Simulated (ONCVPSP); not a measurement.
## PBEsol ONCV dataset for Pb (Z = 82), scalar-relativistic all-electron reference.

lead, optimised norm-conserving Vanderbilt (ONCV), made with ONCVPSP 4.0.1 (PBEsol, scalar-relativistic). Core [Xe] 4f14 5d10, reference 6s2 6p2. Waves: 6s: rc 1.80 bohr, ncon 4, nbas 7, qcut 2.8 1/bohr, 2 projectors, debl 3 Ha; 6p: rc 2.50 bohr, ncon 3, nbas 6, qcut 3.2 1/bohr, 2 projectors, debl 3.5 Ha; d scattering state at 0.11 Ha: rc 2.15 bohr, ncon 4, nbas 7, qcut 4.2 1/bohr, 1 projector. Local part: polynomial inside 1.50 bohr (lpopt 2, dvloc0 2 Ha). Core correction: Teter function, fcfact 5.75, rcfact 1.55.

Problem. Does the generator finish with these settings?

Solution. No. ONCVPSP 4.0.1 stopped with "ERROR pspot: first pseudo wave function has node, program will stop": the optimised pseudo-wave of the first projector has a node, so the radial equation cannot be inverted for a potential. It happened in the d channel.

The ONCVPSP run behind this lasted 1.5 s of wall time on one thread (processor not recorded).
